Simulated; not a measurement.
Input:

Input:
```yaml
crystal:
  periodic: [false, false, false]
  atoms:
    - {symbol: Y, position_ang: [0.99262166, -0.38960075, 0.08598495]}
    - {symbol: O, position_ang: [1.90967668, -0.18867272, -1.46047179]}
    - {symbol: Br, position_ang: [-1.54256167, 0.47725174, 0.23801032]}
basis:
  gaussian:
    orbitals: def2-TZVP
hamiltonian:
  xc: {name: PBE}
relax: {f_tol: 0.003, max_steps: 100}
```

**Question.** What final total energy does it print?

**Answer.** -2687.39042 Eh (PBE/def2-TZVP). The basis has 119 functions.
